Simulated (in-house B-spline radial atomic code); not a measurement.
**Pa77+: [Ne] 3s2 3p2**

Level of theory: Dirac-Hartree-Fock, average of configuration, Fermi nucleus of rms radius 5.69952 fm; calculated with an all-electron radial atomic-structure program (B-spline basis).

Z_r = [3n² - l(l+1)]/(2<r>); Z_e = n√(-2ε); the last column is Slater's effective charge. Values are occupation-weighted means over j. An effective charge above Z reflects the relativistic contraction of the inner shells.

```
shell  electrons   ε (eV)  <r> (bohr)     Z_r    Z_e  Slater
   1s          2  -120750     0.01387  108.15  94.21   90.70
   2s          2   -28255     0.05679  105.66  91.14   86.85
   2p          6   -25059     0.05256   95.12  85.83   86.85
   3s          2   -11372      0.1395   96.76  86.73   81.15
   3p          2   -10466      0.1396   89.54  83.21   81.15
```

The least bound orbital is 3p3/2 at -10130 eV, and it is also the most diffuse (<r> = 0.1444 bohr).

Spin-orbit splittings of the orbital energies (j = l + 1/2 above j = l - 1/2 when positive): 2p 3720 eV, 3p 1005 eV.

For the 1s electron the small component carries 12.4 % of the norm, the zero-frequency Breit interaction raises the level by 472 eV, self-energy by 335.1 eV, and vacuum polarisation lowers it by 82.27 eV.

The density falls to 0.001 bohr⁻³ at 0.441 bohr; Σ<r²> = 0.11892 bohr² gives, by the non-relativistic formula and without the paramagnetism of open shells, a Langevin diamagnetic susceptibility of -0.09418×10⁻⁶ cm³/mol.

A run of the calculation behind this took 0.44 s (wall time) on one thread (processor not recorded).
